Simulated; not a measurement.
Consider the substitution at a C–O bond: `BSC(O)OC` + `[OH][Sn]([OH])([Cl])[Cl]` → `C[O][Sn]([OH])([Cl])[Cl]` + `BSC(O)O`.

Calculated with an electronic-structure code (gas phase, PBE0-D4/def2-TZVP geometries, no zero-point term in ΔE). CCSD(T)/CBS adds triple-zeta CCSD(T) − MP2 to the extrapolated MP2 energy (def2 sets, frozen cores). DFT in def2-TZVPP. B3LYP here is the variant with VWN-RPA as its local correlation; programs differ in this. def2 core potentials past Kr. For Sn outer-core shells are correlated without core-valence functions, which leaves a few kJ/mol of doubt a bond. One conformer a species, not always the lowest.

Question: Is it downhill or uphill in electronic energy at CCSD(T)/CBS, and by how much? (Estimate.)

Answer: The calculation gave: Uphill: ΔE = +15.5 kJ/mol.

Question: What do these levels give: PBE-D4, ωB97M-V, B3LYP, HF/def2-TZVPP, MP2/def2-TZVPP, SCS-MP2/def2-TZVPP? (Estimate.)

Answer: the program gave: PBE-D4 15.3, ωB97M-V 16.7, B3LYP 14.0, HF/def2-TZVPP 13.1, MP2/def2-TZVPP 17.9, SCS-MP2/def2-TZVPP 16.3 kJ/mol.

Largest T1 diagnostic among the species: 0.014.

In def2-TZVPP, CCSD(T) changes the Hartree–Fock value by +3.2 kJ/mol (the triples alone add +0.6 kJ/mol) and MP2 changes it by +4.8 kJ/mol.

Wall-clock times of runs on species here (7 atoms): B97M-V/def2-TZVPP single point, 3.3 s; PBE0-D4/def2-TZVP vibrational analysis, 66 s. They ran on 4 threads of Intel Xeon Platinum 8488C. The hosts were shared, so the times are rough. The program was a development build.
